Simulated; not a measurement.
Consider the formal exchange of groups at the Se–In bond: `[SiH3][InH][SeH]` + `CO[SiH](F)Cl` → `CO[Si](F)(Cl)[SeH]` + `[SiH3][InH2]`.

Computed with an electronic-structure code on PBE0-D4/def2-TZVP structures; ΔE is electronic, products minus reactants. CCSD(T)/CBS adds triple-zeta CCSD(T) − MP2 to the extrapolated MP2 energy (def2 sets, frozen cores). DFT in def2-TZVPP. B3LYP here is the variant with VWN-RPA as its local correlation; programs differ in this. def2 core potentials past Kr. For In, Se outer-core shells are correlated without core-valence functions, which leaves a few kJ/mol of doubt a bond. Scalar relativity is left out up to krypton. Each species was taken in one conformer, which may not be the lowest.

```json
{"level": "PBE-D4", "ΔE (kcal/mol)": "16.6", "difference from CCSD(T)/CBS": "-2.2"}
{"level": "r2SCAN-D4", "ΔE (kcal/mol)": "17.5", "difference from CCSD(T)/CBS": "-1.3"}
{"level": "PBE0-D4", "ΔE (kcal/mol)": "16.8", "difference from CCSD(T)/CBS": "-2.0"}
{"level": "B3LYP-D4", "ΔE (kcal/mol)": "17.9", "difference from CCSD(T)/CBS": "-0.9"}
{"level": "ωB97X-V", "ΔE (kcal/mol)": "16.8", "difference from CCSD(T)/CBS": "-2.0"}
{"level": "B2PLYP", "ΔE (kcal/mol)": "19.5", "difference from CCSD(T)/CBS": "0.7"}
{"level": "PBE", "ΔE (kcal/mol)": "17.7", "difference from CCSD(T)/CBS": "-1.1"}
{"level": "r2SCAN", "ΔE (kcal/mol)": "17.7", "difference from CCSD(T)/CBS": "-1.1"}
{"level": "PBE0", "ΔE (kcal/mol)": "17.8", "difference from CCSD(T)/CBS": "-1.0"}
{"level": "HF/def2-TZVPP", "ΔE (kcal/mol)": "21.1", "difference from CCSD(T)/CBS": "2.3"}
{"level": "CCSD/def2-TZVPP", "ΔE (kcal/mol)": "18.4", "difference from CCSD(T)/CBS": "-0.4"}
{"level": "CCSD(T)/def2-TZVPP", "ΔE (kcal/mol)": "18.1", "difference from CCSD(T)/CBS": "-0.7"}
{"level": "MP2/def2-QZVPP", "ΔE (kcal/mol)": "19.2", "difference from CCSD(T)/CBS": "0.4"}
{"level": "SCS-MP2/def2-QZVPP", "ΔE (kcal/mol)": "19.4", "difference from CCSD(T)/CBS": "0.6"}
{"level": "HF/CBS(def2)", "ΔE (kcal/mol)": "21.1", "difference from CCSD(T)/CBS": "2.3"}
{"level": "MP2/CBS(def2)", "ΔE (kcal/mol)": "19.5", "difference from CCSD(T)/CBS": "0.7"}
{"level": "CCSD(T)/CBS", "ΔE (kcal/mol)": "18.8", "difference from CCSD(T)/CBS": "0"}
```

Largest T1 diagnostic among the species: 0.014.

The D4 term adds −1.8 kcal/mol with B3LYP and −1.0 kcal/mol with PBE0; it sums over pairs of atoms, weighted by their polarisabilities, and B3LYP, whose exchange is more repulsive, gets the larger term. In def2-TZVPP, CCSD(T) changes the Hartree–Fock value by −3.0 kcal/mol (the triples alone add −0.3 kcal/mol) and MP2 changes it by −2.2 kcal/mol.

CCSD(T)/CBS has its own doubt, a few kJ/mol and more with outer-core shells, so smaller differences from it don't rank the levels.

Wall times of runs on species here (7 to 10 atoms): PBE-D4/def2-TZVPP single point (4 runs), 1.1 to 4.5 s each on 2 to 4 threads, plus one NVIDIA H100 GPU for one of the runs; B3LYP-D4/def2-TZVPP single point (4 runs), 2.1 to 7.5 s each on 2 to 4 threads, plus one NVIDIA H100 GPU for one of the runs; MP2/def2-QZVPP single point (4 runs), 6.5 to 12 s each on 2 to 4 threads, plus one NVIDIA H100 GPU for one of the runs; PBE0-D4/def2-TZVP vibrational analysis (3 runs), 37 to 78 s each on 2 to 4 threads. They ran on various AMD EPYC and Intel Xeon processors (where recorded). Some hosts and some GPUs were shared, so the times are rough. The program was a development build.
